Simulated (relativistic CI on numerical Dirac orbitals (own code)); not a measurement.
Slater and spin-orbit integrals, Np29+

Calculated at this level of theory: Dirac-Coulomb-Breit CI, separate exchange-only KLI orbitals for each configuration, model QED (radiative potential, 1s self-energy scaled to tabulated hydrogen-like ionisation energies), unscaled Slater integrals (own radial code, finite nucleus).

Slater integrals F^k, G^k are unscaled and averaged over j, outside the closed core [Kr] 4d10; ζ comes from projecting the Hamiltonian with its Breit term on Σ l·s of the shell.

- 4f14 5s2 5p2: F^2(5p,5p) = 160240, ζ(5p) = 404580 cm⁻¹; <r>(5p) = 0.6556, <r^2>(5p) = 0.4807 (bohr units).
- 4f14 5s 5p3: F^2(5p,5p) = 160280, G^1(5s,5p) = 205560, ζ(5p) = 403300 cm⁻¹; <r>(5s) = 0.6069, <r^2>(5s) = 0.4104, <r>(5p) = 0.6554, <r^2>(5p) = 0.4804 (bohr units).
- 4f14 5s2 5p 5d: ζ(5p) = 405470, F^2(5p,5d) = 151170, G^1(5p,5d) = 188190, G^3(5p,5d) = 120430, ζ(5d) = 43940 cm⁻¹; <r>(5p) = 0.6556, <r^2>(5p) = 0.4807, <r>(5d) = 0.7108, <r^2>(5d) = 0.5675 (bohr units).

Averages of the first 10 configurations, taken without configuration mixing, which lowers the lowest level and can move excited configurations by several eV; other configurations of the list can lie among them:

| Configuration | Parity | States | Average energy above the lowest level (eV) |
| --- | --- | --- | --- |
| 4f14 5s2 5p2 | even | 15 | 100.4 |
| 4f14 5s 5p3 | odd | 40 | 220.6 |
| 4f14 5s2 5p 5d | odd | 60 | 244.9 |
| 4f14 5p4 | even | 15 | 348.0 |
| 4f14 5s2 5d2 | even | 45 | 391.5 |
| 4f14 5s 5p2 5d | even | 300 | 362.2 |
| 4f14 5s2 5p 5f | even | 84 | 385.0 |
| 4f12 5s2 5p4 | even | 1365 | 637.1 |
| 4f14 5p2 5d2 | even | 675 | 627.3 |
| 4f14 5s 5p2 5f | odd | 420 | 502.7 |

Cost: the calculation behind this took 1.2 s (wall time) on one thread (processor not recorded).
